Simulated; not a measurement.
One elementary step

Start structure (SiN₂H₁₀O, closed shell), relaxed at PBE0-D4/def2-TZVP:

| atom | x (Å) | y (Å) | z (Å) |
| --- | --- | --- | --- |
| Si1 | 0.5910 | 0.8792 | 0.4170 |
| H2 | -0.5527 | 0.1659 | 1.0520 |
| H3 | 1.3880 | 0.0447 | -0.5135 |
| H4 | 0.1118 | 2.1287 | -0.2332 |
| N5 | 1.6732 | 1.1682 | 1.7460 |
| H6 | -1.1995 | -0.9414 | -1.5068 |
| N7 | -1.0946 | 0.0610 | -1.6366 |
| H8 | -0.7943 | -1.7215 | 0.5734 |
| O9 | -1.0434 | -2.4872 | 0.0428 |
| H10 | 2.6151 | 1.4676 | 1.5453 |
| H11 | 1.3300 | 1.6465 | 2.5649 |
| H12 | -2.0202 | 0.4715 | -1.6385 |
| H13 | -0.6900 | 0.2208 | -2.5506 |
| H14 | -0.3142 | -3.1039 | 0.1380 |

The step: SiNH₅ ([NH2][SiH3]) + H₂O + NH₃ → SiN₂H₆ ([NH2][SiH2][NH2]) + H₂O + H₂; bonds formed: Si1–N7, H2–H8, H6–O9; bonds broken: Si1–H2, H6–N7, H8–O9. Computed with an electronic-structure code (basis: def2-TZVPP and def2-QZVPP); correlated methods freeze the cores. Extrapolation: Hartree–Fock as exp(−7.88 √X), correlation as X^−2.97. Energies below are by CCSD(T) at an estimated basis limit (MP2 extrapolated from triple and quadruple zeta, plus CCSD(T) − MP2 in triple zeta).

What are the electronic barrier and the energy of the step, from the start structure to the end structure? (Judge from chemistry; the value comes from the calculation.)

Computed: Barrier 32.76 kcal/mol; step energy -11.59 kcal/mol (downhill); reverse barrier, their difference, 44.36 kcal/mol. Barrier and step energy count from the start structure, the reverse barrier from the end structure.

The saddle point: One imaginary mode of 1366i cm⁻¹.
```csv
pair,start (Å),saddle (Å),end (Å)
Si1–N7,2.78,1.85,1.74
H2–H8,1.96,1.00,0.75
H6–O9,2.19,1.27,0.98
Si1–H2,1.49,1.89,4.55
H6–N7,1.02,1.22,1.97
H8–O9,0.96,1.25,2.55
```

Zero-point energy (harmonic, PBE0-D4): ZPE is 70.17 kcal/mol at the start and 68.71 kcal/mol at the saddle, so the barrier goes from 32.76 to 31.31 kcal/mol.

T1 diagnostic: at most 0.011.

Labels in which every atom is bracketed show which atoms are joined, not bond orders.

For scale, one of the runs: CCSD(T)/def2-TZVPP, 275 basis functions, launched by `dft run in.yaml --threads 8 --pin off --events-out ev --progress --plain --max-ram 19148MiB`. Time: 120 s of wall clock on 8 CPU threads of an Arm Neoverse V1; the host was shared. Peak host memory: 7.7 GiB.
